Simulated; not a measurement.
Born–Oppenheimer molecular dynamics of BClFH₂N (6 atoms, charge 0, multiplicity 1). It goes on from the last frame of an earlier run, with new velocities.

Theory: RKS PBE/def2-SVP.

* ensemble: NVT, Langevin thermostat
* time step: 0.5 fs
* steps asked: 166
* set temperature: 300 K
* friction: 0.005 /fs
* temperature schedule: 41 steps to 300 K, then 125 steps to 600 K
* seed: 751648

First frame:

```xyz
6
Properties=species:S:1:pos:R:3
B -0.057 0.082 0.009
Cl -0.005 -0.438 1.704
F 1.051 0.416 -0.624
N -1.323 0.043 -0.714
H -1.990 -0.629 -0.383
H -1.026 0.000 -1.745
```

Q: What does the run give?

A: All steps were run.

```json
{
  "steps done": "166",
  "time covered": "83 fs",
  "mean temperature over the second half": "500 K",
  "spread of the potential energy over the second half": "19.1 meV per atom",
  "mean potential energy of the second half above the start": "-3.0 meV per atom"
}
```

The schedule's set-point averaged 500 K over the second half and the system 500 K. A run of 0.083 ps of so small a system gives no equilibrium averages.

Q: What happens to the structure?

A: The same pairs are bonded in the first frame and the last. Pairs count as bonded within 1.25 times the sum of covalent radii (0.12 Å more for H–H). The details hang on the random start.

Q: How do temperature and energy run in time?

A: 
```json
{"time (fs)": "0", "T (K)": "250", "potential energy less start (eV)": "0.000"}
{"time (fs)": "6.5", "T (K)": "504", "potential energy less start (eV)": "-0.189"}
{"time (fs)": "13", "T (K)": "366", "potential energy less start (eV)": "-0.092"}
{"time (fs)": "19.5", "T (K)": "436", "potential energy less start (eV)": "-0.151"}
{"time (fs)": "26", "T (K)": "388", "potential energy less start (eV)": "-0.103"}
{"time (fs)": "32.5", "T (K)": "356", "potential energy less start (eV)": "-0.068"}
{"time (fs)": "39", "T (K)": "367", "potential energy less start (eV)": "-0.059"}
{"time (fs)": "45.5", "T (K)": "574", "potential energy less start (eV)": "-0.163"}
{"time (fs)": "52", "T (K)": "535", "potential energy less start (eV)": "-0.181"}
{"time (fs)": "58.5", "T (K)": "523", "potential energy less start (eV)": "-0.023"}
{"time (fs)": "65", "T (K)": "389", "potential energy less start (eV)": "0.118"}
{"time (fs)": "71.5", "T (K)": "470", "potential energy less start (eV)": "0.110"}
{"time (fs)": "78", "T (K)": "470", "potential energy less start (eV)": "0.069"}
```

Time of the run: 3.4 min on 1 thread of Arm Neoverse V2, on a shared host, peak memory 0.11 GiB.
